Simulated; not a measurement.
Input:

Input:
```yaml
crystal:
  periodic: [false, false, false]
  atoms:
    - {symbol: C, position_ang: [-0.30728314, -0.03259315, -0.03099189]}
    - {symbol: N, position_ang: [0.95658446, -0.44561262, -0.36944735]}
    - {symbol: H, position_ang: [-0.61843429, -0.04019817, 1.10924579]}
    - {symbol: H, position_ang: [-1.05393076, -0.68919235, -0.51607981]}
    - {symbol: H, position_ang: [-0.64551346, 1.05766361, -0.33214776]}
    - {symbol: H, position_ang: [1.63755464, 0.18673148, 0.09690105]}
basis:
  gaussian:
    orbitals: def2-TZVP
hamiltonian:
  xc: b3lyp
  dispersion: d3bj
total_charge: -1
relax: {f_tol: 0.002, max_steps: 150}
```

Problem. What final total energy does it print?

Solution. -95.23977 Eh (B3LYP-D3(BJ)/def2-TZVP). The basis has 86 functions.
